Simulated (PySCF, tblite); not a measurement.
Isomers of C6H10Si, one GFN2-xTB conformer each. Single-point energies are computed at PBE0/pcSseg-1 (PySCF, gas phase, no added dispersion term), electronic only.

Question: Rank them by PBE0/pcSseg-1 energy, lowest first (kcal/mol).
A. `[CH2:1]=[CH:2][C@H:3]1[CH:4]=[C:5]([SiH3:6])[CH2:7]1` with C1–C2–C3–C4 129°
B. `[CH:1]#[C:2]/[CH:3]=[CH:4]/[SiH:5]([CH3:6])[CH3:7]` with C3–C4–Si5–C6 120°
C. `[CH:1]#[C:2][CH2:3][SiH2:4]/[CH:5]=[CH:6]/[CH3:7]` with C2–C3–Si4–C5 64°, C3–Si4–C5–C6 -12°
D. `[CH2:1]=[C:2]([CH3:3])[SiH2:4][CH:5]1[CH:6]=[CH:7]1` with C1–C2–Si4–C5 -8°, C2–Si4–C5–C6 98°

Answer: B (0.0), A (10.0), C (11.1), D (33.2).

As drawn, the lowest has a C≡C bond, which the highest lacks; the highest has a three-membered ring, which the lowest lacks. Neighbours under 2.5 kcal/mol apart (C=C[C@H]1C=C([SiH3])C1 and C#CC[SiH2]/C=C/C) can change places with a better method, another conformer or zero-point energy. GFN2-xTB itself gives, in the same order: 19.9, 0.0, 15.3, 38.2. GFN2-xTB puts C=C[C@H]1C=C([SiH3])C1 lowest instead; measured from each level's own lowest isomer, the values differ by up to 19.9 kcal/mol (C#C/C=C/[SiH](C)C: 19.9 against 0.0).

Question: Which frontier levels, dipoles and rotational constants go with these structures?

Answer: 
```json
{"SMILES": "C#C/C=C/[SiH](C)C", "HOMO (eV, PBE0/pcSseg-1)": "-7.10", "LUMO (eV)": "-1.15", "dipole (D)": "0.75", "A, B, C (MHz)": "4842, 881.5, 802.3"}
{"SMILES": "C=C[C@H]1C=C([SiH3])C1", "HOMO (eV, PBE0/pcSseg-1)": "-7.26", "LUMO (eV)": "-0.33", "dipole (D)": "0.43", "A, B, C (MHz)": "8156, 937.8, 908.9"}
{"SMILES": "C#CC[SiH2]/C=C/C", "HOMO (eV, PBE0/pcSseg-1)": "-7.29", "LUMO (eV)": "-0.05", "dipole (D)": "1.00", "A, B, C (MHz)": "2599, 1430, 998.1"}
{"SMILES": "C=C(C)[SiH2]C1C=C1", "HOMO (eV, PBE0/pcSseg-1)": "-6.82", "LUMO (eV)": "-0.21", "dipole (D)": "0.70", "A, B, C (MHz)": "5204, 1173, 1018"}
```

Question: What happens when harmonic zero-point energies from GFN2-xTB frequencies are added?

Answer: 
```tsv
SMILES	ZPE (kcal/mol)	electronic (kcal/mol)	with ZPE (kcal/mol)
C#C/C=C/[SiH](C)C	82.7	0.0	0.0
C=C[C@H]1C=C([SiH3])C1	82.3	10.0	9.6
C#CC[SiH2]/C=C/C	82.1	11.1	10.5
C=C(C)[SiH2]C1C=C1	82.1	33.2	32.6
```

The zero-point energies span 0.6 kcal/mol. The order is unchanged.

Wall times with 17 atoms in the input: PBE0/pcSseg-1 NMR shielding in PySCF (4 runs), 40 to 48 s each. They ran on one thread of Arm Neoverse N1. The times give a sense of scale. The hosts were shared with other jobs, which can slow a run.
